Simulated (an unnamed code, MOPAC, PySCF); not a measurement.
Species: PbCl, net charge 1, singlet state. SMILES: [Cl][Pb+]
Geometry: optimised at B3LYP-D3(BJ)/def2-TZVP (unnamed code).

Wanted: vertical ionisation energy to the doublet, in eV. Set-up: no spin-orbit coupling; six Cartesian d functions in 6-31G* and its kin unless marked 5d; LANL2DZ with its own core potentials from Na on; UHF or UKS for open shells; each state is the SCF solution reached for its charge and spin; def2 sets with scalar-relativistic core potentials past Kr. Ab initio and DFT rows: single points at B3LYP-D3(BJ) geometries (unnamed code). Semi-empirical rows: differences of heats of formation at the shared geometry for vertical values. The spin state of an ion or metal species was assumed, not searched.

```csv
species,coefficient,"E at B3LYP/6-31G* with LANL2DZ past Ar (unnamed code), Eh","E at M06-2X/def2-TZVPD (PySCF), Eh","heat of formation at PM3 (MOPAC), kcal/mol"
"charge 2, doublet",+1,-462.80971,-652.11493,525.55
"charge 1, singlet",-1,-463.44113,-652.73570,175.35
```

 1 Eh = 27.2114 eV and 1 eV = 23.0605 kcal/mol.

Q: Work the quantity out at each level.

A: 
- B3LYP/6-31G* with LANL2DZ past Ar: the sum of coefficient times E is 0.63142 Eh, or 17.182 eV. Result: 17.18 eV.
- M06-2X/def2-TZVPD: the sum of coefficient times E is 0.62077 Eh, or 16.892 eV. Result: 16.89 eV.
- PM3: the sum of coefficient times heat of formation is 350.20 kcal/mol, or 15.19 eV.
